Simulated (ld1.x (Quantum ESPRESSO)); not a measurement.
PBE PAW dataset for gadolinium, scalar-relativistic all-electron reference.

- Element: gadolinium (Gd)
- Generator: ld1.x (Quantum ESPRESSO) 7.5
- Type: PAW
- Functional: PBE
- Relativity: scalar-relativistic
- Frozen core: [Xe]
- Valence charge: 10
- Reference configuration: 4f7 5d1 6s1 6p0 (charge +1)
- Partial waves: 6s (bound): rcut 2.55, rcutus 3.20 bohr; 6s channel at -0.2 Ry: rcut 2.55, rcutus 3.20 bohr; 6p (bound, empty): rcut 2.40, rcutus 3.25 bohr; 6p channel at -0.1 Ry: rcut 2.40, rcutus 3.25 bohr; 5d (bound): rcut 2.20, rcutus 2.35 bohr; 5d channel at 0.1 Ry: rcut 2.20, rcutus 2.35 bohr; 4f (bound): rcut 1.10, rcutus 1.30 bohr; 4f channel at 4.3 Ry: rcut 1.10, rcutus 1.30 bohr
- Local potential: all-electron potential smoothed inside 1.65 bohr (lloc = -2)
- Core correction: Bessel-smoothed model core inside 1.30 bohr
- Augmentation charge: PSQ, inside the norm-conserving radii

(1) Does the generator finish with these settings?

Results:

(1) No. ld1.x (Quantum ESPRESSO) 7.5 stopped with "run_pseudo: Errors in PS-KS equation": the pseudo-atom solver did not find the valence states with the expected number of nodes, which is the usual sign of a ghost state. Before that it printed "Warning: n=1, l=0 expected 0 nodes, found 1".

Time and hardware: the calculation behind this lasted 0.73 s of wall time on one thread (processor not recorded).
